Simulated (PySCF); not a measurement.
Run record: geometry optimisation, TaCp2Me2, `[CH3][Ta+2]12345678([CH3])(<-[cH]9[cH]->1[cH]->2[cH-]->3[cH]->49)<-[cH]1[cH]->5[cH]->6[cH-]->7[cH]->81` [radical].

Computed with PBE0-D3(BJ)/def2-SVP geometry optimisation, gas phase, def2 core potentials past Kr (PySCF 2.14.0). Start geometry: GFN1-xTB. The input is one job of a driver script: a line of settings, then coordinates in Å.

Command:
```bash
OMP_NUM_THREADS=1 python probes_run.py task.json out
```

Input:
```
{"job": {"xc": "PBE0", "basis": "def2-SVP", "d3": "d3bj", "grid": 1, "maxiter": 40, "shake": 0.03, "kind": "geom"}, "charge": 0, "multiplicity": 2}
Ta    -0.000370    -0.080420     0.009270
C     -1.851010    -0.142450     1.458900
C     -1.242270     1.092130     1.705150
C      0.200860     0.808920     2.216660
C      0.237940    -0.621210     2.232680
C     -0.962650    -1.167970     1.789900
H     -2.832820    -0.247670     1.143180
H     -1.573150     2.101240     1.621160
H      0.806960     1.537490     2.667690
H      1.079230    -1.143190     2.714210
H     -1.209780    -2.248330     1.800720
C      0.395630     0.017370    -2.270930
C     -0.506280     1.179180    -2.045120
C     -1.723110     0.697330    -1.547970
C     -1.666510    -0.758160    -1.576990
C     -0.390810    -1.102460    -2.007000
H      1.371500     0.064370    -2.738210
H     -0.178770     2.197100    -2.183330
H     -2.530860     1.283450    -1.303950
H     -2.561900    -1.350610    -1.315890
H     -0.139970    -2.163530    -2.255860
C      1.680990     1.437720    -0.026860
H      2.216770     1.502600    -1.010710
H      2.354740     1.284300     0.775620
H      1.328490     2.475900     0.159180
C      1.645860    -1.441600    -0.008550
H      2.174890    -1.528140    -0.919740
H      1.334800    -2.472260     0.215250
H      2.422110    -1.253300     0.732080
```

Output:
```
step   0  E = -523.01173736  max force = 0.109117
step   1  E = -523.05539504  max force = 0.031018
step   2  E = -523.06192609  max force = 0.016419
step   3  E = -523.06482747  max force = 0.007725
step   4  E = -523.06556421  max force = 0.003967
step   5  E = -523.06566518  max force = 0.004745
step   6  E = -523.06573766  max force = 0.004548
step   7  E = -523.06578670  max force = 0.004332
step   8  E = -523.06583790  max force = 0.003266
step   9  E = -523.06586963  max force = 0.002005
step  10  E = -523.06588449  max force = 0.001267
step  11  E = -523.06588734  max force = 0.000854
step  12  E = -523.06589240  max force = 0.000478
step  13  E = -523.06589563  max force = 0.000268
optimisation converged
```

Energies in Eh; «max force» is the largest Cartesian gradient component in Eh/bohr.

Question: How much energy does the optimisation release, in kJ/mol?

Answer: E(step 0) − E(last step) = 0.054158 Eh, which is 142.2 kJ/mol.

Question: Give the first gradient maximum in eV/Å.

Answer: With 1 Eh/bohr = 51.422 eV/Å, 5.611 eV/Å.

Main results: final energy -523.06590 Eh after 13 steps; dipole 2.46 D.

Time: 63 min of wall time; peak memory 2.1 GiB. Hardware: Arm Neoverse N1, one thread, shared host.
Labels such as C1 count atoms from 1, the log's own numbers from 0.
